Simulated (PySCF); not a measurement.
Constitutional and geometric isomers with formula H8Si5. Isolated molecules, 0 K electronic values unless said otherwise. One relaxed conformer stands for each flexible species; it need not be the lowest. Strings in code marks are SMILES.

The T1 excitation (TDA) from two functionals at the same geometries (r2SCAN-D4/def2-TZVP), both in PySCF: PBE-D3(BJ)/def2-TZVP and r2SCAN-D4/def2-TZVP. Excitations are Tamm–Dancoff values on a coarser integration grid. The basis has no diffuse functions, so Rydberg states are missing or too high.

```json
[
 {"species": "`[SiH2]=[Si]1[SiH2][SiH2][SiH2]1`", "PBE-D3(BJ)/def2-TZVP (eV)": "1.55", "r2SCAN-D4/def2-TZVP (eV)": "1.46"},
 {"species": "`[SiH3][SiH2][Si]1=[SiH][SiH2]1` (Si–Si–Si–Si torsion 94°)", "PBE-D3(BJ)/def2-TZVP (eV)": "1.93", "r2SCAN-D4/def2-TZVP (eV)": "1.88"},
 {"species": "`[SiH3][Si]1=[Si]([SiH3])[SiH2]1`", "PBE-D3(BJ)/def2-TZVP (eV)": "1.84", "r2SCAN-D4/def2-TZVP (eV)": "1.78"}
]
```

Over these rows, drawn at random from the members with no instability flagged (it was tested for open shells, ions and some series alone), PBE minus r2SCAN-D4: mean +0.07 eV, from +0.05 eV to +0.10 eV.
